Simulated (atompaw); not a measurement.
## Building the PAW (atompaw) potential for Pr (PBE, scalar-relativistic).

The input file (atompaw 4.2.0.5):

```
Pr 59
GGA-PBE scalarrelativistic loggrid 2001 logderivrange -5 5 251
6 6 5 4 0 0
6 0 1.75
6 1 0.25
5 2 0
4 3 3
0 0 0
c
c
c
c
v
v
c
c
c
v
v
c
c
v
v
3
3.00 2.80 3.00 1.55
n
n
y
0.6
n
y
0.2
n
custom polynom2 7 10 vanderbiltortho sinc
bessel
2.15
3.00
2.45
3.00
2.55
3.00
0.85
0.85
PWSCFOUT
UPFDX 0.0125d0 UPFXMIN -7.d0 UPFZMESH 59.d0
END
```

Command:

```bash
atompaw < Pr.input > Pr.log
```

The program printed (summary file):

```
Completed calculations for Pr (AE)

 Exchange-correlation type: GGA, Perdew-Burke-Ernzerhof

 Radial integration grid is logarithmic
 r0 =   1.1407368E-04 h =   6.7303470E-03   n =      2001 rmax =   8.0000000E+01

 Scalar relativistic calculation

 AEatom converged in 145 iterations
   nz     =  59.00
   delta  =       1.543433406023E-14

 All Electron Orbital energies:
  n  l      occupancy      energy
  1  0      2.0000000E+00 -3.0735568E+03
  2  0      2.0000000E+00 -4.9447477E+02
  3  0      2.0000000E+00 -1.0669541E+02
  4  0      2.0000000E+00 -2.1224806E+01
  5  0      2.0000000E+00 -2.8909277E+00
  6  0      1.7500000E+00 -2.6704627E-01
  2  1      6.0000000E+00 -4.4242240E+02
  3  1      6.0000000E+00 -9.0211626E+01
  4  1      6.0000000E+00 -1.5840718E+01
  5  1      6.0000000E+00 -1.6005352E+00
  6  1      2.5000000E-01 -1.0215469E-01
  3  2      1.0000000E+01 -6.7080388E+01
  4  2      1.0000000E+01 -8.1433104E+00
  5  2      0.0000000E+00 -1.6575143E-01
  4  3      3.0000000E+00 -1.1338785E-01

 Total energy
   Total                    :   -18474.62020598104573

 ---
 Completed calculations for Pr (SC)

 Exchange-correlation type: GGA, Perdew-Burke-Ernzerhof

 Radial integration grid is logarithmic
 r0 =   1.1407368E-04 h =   6.7303470E-03   n =      2001 rmax =   8.0000000E+01

 Scalar relativistic calculation

 SCatom converged in   4 iterations
   nz     =  59.00
   delta  =       6.357164114356E-16

 Valence Electron Orbital energies:
  n  l      occupancy      energy
   5  0      2.0000000E+00 -2.8909277E+00
   6  0      1.7500000E+00 -2.6704627E-01
   5  1      6.0000000E+00 -1.6005352E+00
   6  1      2.5000000E-01 -1.0215469E-01
   5  2      0.0000000E+00 -1.6575143E-01
   4  3      3.0000000E+00 -1.1338785E-01

 Total energy
   Total                    :   -18474.62020595037029
   Valence                  :     -507.85232681946519

 PAW parameters:
       lmax =            3
         rc =    3.0171456802732606
        irc =         1514
   rc_shape =    2.8018348965108939
    rc_vloc =    3.0171456802732606
    rc_core =    1.5600251192952435
   Vloc: truncated form - Vps(r)=A.sin(qr)/r for r<rc
   Projector type: improved polynomial pseudization + Vanderbilt ortho.
   Sinc^2 compensation charge shape zeroed at   2.8018E+00

 Number of basis functions     8
 No.   n  nodes  l      Energy         Cp coeff         Occ
  1    5    4    0   -0.2890928E+01 -0.5397274E+00  0.2000000E+01
  2    6    5    0   -0.2670463E+00  0.1047479E+02  0.1750000E+01
  3    5    3    1   -0.1600535E+01 -0.1589326E+01  0.6000000E+01
  4    6    4    1   -0.1021547E+00  0.6567394E+02  0.2500000E+00
  5    5    2    2   -0.1657514E+00  0.2492434E+02  0.0000000E+00
  6  999    3    2    0.6000000E+00  0.1244708E+00  0.0000000E+00
  7    4    0    3   -0.1133879E+00 -0.8492231E+01  0.3000000E+01
  8  999    1    3    0.2000000E+00 -0.3415752E+01  0.0000000E+00

 Eigenvalues of overlap operator (in the basis of projectors):
    1        1.28666662E-03
    2        1.40649026E-02
    3        2.75237615E-01
    4        1.17459349E+00
    5        4.07820647E+01
    6        5.96987482E+01
    7        1.90824552E+03
    8        2.10309432E+04

 Orbital leakage outside PAW augmentation regions
   orb  is_core?  %out_of_sphere
   1 0    T           0.00
   2 0    T          -0.00
   3 0    T          -0.00
   4 0    T           0.00
   5 0    F           0.89
   6 0    F          84.52
   2 1    T           0.00
   3 1    T          -0.00
   4 1    T           0.00
   5 1    F           4.05
   6 1    F          95.57
   3 2    T          -0.00
   4 2    T           0.00
   5 2    F          48.01
   4 3    F           3.69

 Summary of PAW energies
   Total valence energy     :   -507.85231348170873
   Smooth energy            :   4475.54224201332090
   One center               :  -4983.39455549502964
   Smooth kinetic           :   4678.13914061902324
   Vloc energy              :   -272.92949454295820
   Smooth exch-corr         :    -63.63419880154622
   One-center xc            :   -367.85114056912573

  Detected negative values for pseudo core + nhat
    which may cause trouble
  Please try reducing rc_core and or adjusting compensation charge shape
```

The run took about 1.7 min on one core of a shared server CPU.
